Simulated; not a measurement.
Reaction (silylene formation by 1,1-elimination): `CB(F)C[SiH3]` → `CB(C)F` + `[SiH2]`

Program: an electronic-structure code. Geometries: PBE0-D4/def2-TZVP. ΔE: electronic, gas phase. CCSD(T)/CBS adds triple-zeta CCSD(T) − MP2 to the extrapolated MP2 energy (def2 sets, frozen cores). This one scheme is used for every species. DFT in def2-TZVPP. Each species was taken in one conformer, which may not be the lowest.

`CB(F)C[SiH3]`:

Cartesian coordinates in Å:
```
C -0.630 1.770 0.595
B 0.499 0.690 0.595
F 1.765 1.122 0.616
C 0.269 -0.847 0.559
Si 0.131 -1.466 -1.214
H -0.787 2.101 1.630
H -1.589 1.398 0.231
H -0.347 2.660 0.028
H -0.671 -1.127 1.046
H 1.095 -1.395 1.021
H -1.005 -0.799 -1.906
H 1.377 -1.175 -1.970
H -0.106 -2.933 -1.230
```

`CB(C)F`:

```xyz
10

C     0.493    1.143   -0.633
B    -0.233   -0.228   -0.450
C    -0.354   -1.005    0.901
F    -0.793   -0.781   -1.531
H     1.330    1.274    0.057
H    -0.225    1.939   -0.395
H     0.831    1.315   -1.657
H     0.526   -1.656    0.995
H    -1.232   -1.653    0.941
H    -0.342   -0.348    1.773
```

`[SiH2]`:

Cartesian coordinates in Å:
```
Si -0.577 0.362 0.208
H -0.151 -1.101 0.279
H 0.727 0.740 -0.488
```

```json
{"level": "revPBE-D4", "ΔE (kJ/mol)": "243.3"}
{"level": "BLYP-D4", "ΔE (kJ/mol)": "228.1"}
{"level": "r2SCAN", "ΔE (kJ/mol)": "261.5"}
{"level": "CAM-B3LYP", "ΔE (kJ/mol)": "237.2"}
{"level": "CCSD/def2-TZVPP", "ΔE (kJ/mol)": "233.1"}
{"level": "HF/def2-QZVPP", "ΔE (kJ/mol)": "222.0"}
{"level": "SCS-MP2/def2-QZVPP", "ΔE (kJ/mol)": "249.8"}
{"level": "CCSD/CBS(def2)", "ΔE (kJ/mol)": "239.2"}
```

**Question.** What does CCSD(T)/CBS give? (An estimate is asked.)

**Answer.** The program gave: +244.3 kJ/mol. The listed levels differ from it by -1.0, -16.2, 17.2, -7.1, -11.2, -22.3, 5.5, -5.1 kJ/mol.

**Question.** What do rigid-rotor, harmonic-oscillator terms from PBE0-D4/def2-TZVP frequencies (298.15 K, 1 bar) make of the CCSD(T)/CBS value? (An estimate is asked.)

**Answer.** Computed: ΔZPE = -11.5 kJ/mol, ΔH = +237.8 kJ/mol, ΔS = 153 J/(mol·K), ΔG = +192.2 kJ/mol. Modes under 50 cm⁻¹ make the entropy rough.

Largest T1 diagnostic among the species: 0.014.

In def2-TZVPP, CCSD(T) changes the Hartree–Fock value by +17.1 kJ/mol (the triples alone add +5.2 kJ/mol) and MP2 changes it by +37.8 kJ/mol. From PBE to PBE0 (25 % exact exchange), in def2-TZVPP and without D4, ΔE moves by +9.5 kJ/mol. At CCSD(T), def2-SVP lies −16.7 kJ/mol from the extrapolated value and def2-TZVPP −6.1 kJ/mol.

CCSD(T)/CBS has its own doubt, a few kJ/mol and more with outer-core shells, so smaller differences from it don't rank the levels.

Wall times of runs on species here (3 to 13 atoms): BLYP-D4/def2-TZVPP single point (3 runs), 0.25 to 1.2 s each on 2 to 4 threads; PBE-D4/def2-TZVPP single point (3 runs), 0.3 to 1.5 s each on 2 to 4 threads; CCSD(T)/def2-SVP single point (3 runs), 0.15 to 2.5 s each on 2 to 4 threads; CCSD(T)/def2-QZVPP single point, 2.1 s on 2 threads; PBE0-D4/def2-TZVP relaxation (3 runs), 1.3 to 54 s each on 2 to 4 threads; PBE0-D4/def2-TZVP vibrational analysis (3 runs), 0.9 to 99 s each on 2 to 4 threads. They ran on Arm Neoverse V2 or Intel Xeon 6975P-C (where recorded). Some hosts were shared, and the program was a development build.
